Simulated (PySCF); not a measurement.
# C6H14O: calculation against experiment

**Measured values to compare with.**

Abu-samha, Wang, Carroll, Saethre, Boerve, Phys. Chem. Chem. Phys. 2026 (oxygen 1s photoelectron spectroscopy of gaseous alcohols) lists, for the gas: O 1s binding energy of O7 538.529 eV; C 1s binding energy of C6 291.981 eV.

The results are set against them at the end.

C6H14O.
Numbering: `[CH3:1][CH2:2][CH2:3][CH2:4][CH2:5][CH2:6][OH:7]` (hydrogens: H8, H9, H10 on C1; H11, H12 on C2; H13, H14 on C3; H15, H16 on C4; H17, H18 on C5; H19, H20 on C6; H21 on O7)

Structure used (PBE0-D3(BJ)/def2-SVP), in Å, numbered top down from 1:
```
atom  x, y, z in Å
C1    -3.4844   -0.0392    0.1763
C2    -2.1256    0.5443   -0.1763
C3    -0.9618   -0.3619    0.2005
C4     0.4029    0.2138   -0.1487
C5     1.5641   -0.6929    0.2292
C6     2.9264   -0.1126   -0.1120
O7     3.9878   -0.9790    0.1848
H8    -3.5695   -0.2280    1.2587
H9    -4.3050    0.6366   -0.1084
H10   -3.6516   -0.9999   -0.3370
H11   -2.0824    0.7571   -1.2593
H12   -1.9996    1.5214    0.3230
H13   -1.0838   -1.3405   -0.2985
H14   -1.0018   -0.5754    1.2845
H15    0.4421    0.4252   -1.2328
H16    0.5227    1.1933    0.3494
H17    1.4669   -1.6705   -0.2736
H18    1.5260   -0.9030    1.3152
H19    2.9827    0.0860   -1.1951
H20    3.0454    0.8714    0.3888
H21    3.9568   -1.1699    1.1279
```

Runs made with PySCF (gas phase, on this PBE0-D3(BJ)/def2-SVP geometry; non-relativistic but for the core-level run):

| level | job | basis functions | wall time |
| --- | --- | --- | --- |
| delta-SCF UKS SCAN, pcX-2 on the ionised atom, pcseg-1 elsewhere, spin-free X2C | ΔSCF core ionisation, 7 holes | 199 | 96 s |

Hardware: one thread of an Arm Neoverse V2 (shared host).

Results beside the measurements:

**Core binding energies.** Delta-SCF UKS SCAN, pcX-2 on the ionised atom, pcseg-1 elsewhere, spin-free X2C in PySCF.

```tsv
level and atom	computed (eV)	measured (eV)	computed − measured (eV)
O 1s, O7	538.64	538.529	+0.11
C 1s, C6	291.99	291.981	+0.01
```

Sources, in the order of the opening: Abu-samha, Wang, Carroll, Saethre, Boerve, Phys. Chem. Chem. Phys. 2026 (oxygen 1s photoelectron spectroscopy of gaseous alcohols). Against the first value of each row the mean signed difference is +0.06 eV and the largest in size +0.11 eV. The computed values are vertical, without vibrational structure; measured positions hang on the energy calibration. 

The geometry is computed, not the measured one. Where a level misses, the cause wasn't examined.
